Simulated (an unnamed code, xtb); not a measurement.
## Relaxing a trial structure of CH3ClF2Sn

The starting geometry of this gas-phase singlet has its atoms placed at random.

```yaml
atoms:
  - { symbol: C, position_ang: [-1.9120, 0.2949, 0.2878] }
  - { symbol: Cl, position_ang: [0.2668, 0.6740, 1.1289] }
  - { symbol: F, position_ang: [0.0765, -1.3897, -1.9697] }
  - { symbol: F, position_ang: [1.0034, -0.7975, -1.2572] }
  - { symbol: Sn, position_ang: [0.4036, 1.3598, -1.2658] }
  - { symbol: H, position_ang: [-0.7944, 1.7574, -0.4929] }
  - { symbol: H, position_ang: [2.0078, 0.4071, 0.1933] }
  - { symbol: H, position_ang: [1.6805, 1.0410, 1.1846] }
```

**Question.** One run relaxed it with r2SCAN-D4/def2-SVP. What is a likely outcome?

**Answer.** It loosens into CHClF2Sn + H2, which stay close as a complex. Distances that change by over a tenth: F3–F4 (1.31 → 2.97 Å). Contacts that open: Cl2–Sn5 (2.49 → 3.37 Å), Cl2–H8 (1.46 → 3.54 Å), Sn5–H6 (1.48 → 2.78 Å). Contacts that close: C1–Cl2 (2.37 → 1.70 Å), C1–Sn5 (2.98 → 2.16 Å), C1–H6 (2.00 → 1.11 Å), F3–Sn5 (2.86 → 1.95 Å), F4–Sn5 (2.24 → 1.95 Å), H7–H8 (1.22 → 0.76 Å).

The energy falls by 16.71 eV over 20 steps:

```csv
step,E − E(last) (eV)
1,16.708
3,10.819
5,7.076
7,4.332
9,1.507
12,0.232
14,0.069
16,0.017
18,0.001
20,0.000
```

Final geometry (Å):

```xyz
8

C    -1.1907    0.6832    0.0882
Cl   -0.7004    1.1925    1.6394
F    -0.6177   -0.7809   -2.8445
F     1.5594   -1.0464   -0.8366
Sn    0.2598    0.2697   -1.4599
H    -2.0070    1.3467   -0.2586
H     2.6617    0.5102    0.5606
H     2.7671    1.1719    0.9203
```

From the same start GFN2-xTB ends elsewhere, in pieces: CHClF2Sn + H2.

From so rough a start the end depends on the optimiser's path, so another program may land elsewhere. No frequencies were run, so the end isn't proven a minimum. Atoms past krypton carry core potentials, without spin–orbit terms. Run with the unnamed code, 27 s on 2 threads of Intel(R) Xeon(R) 6975P-C (Granite Rapids), on a shared host.
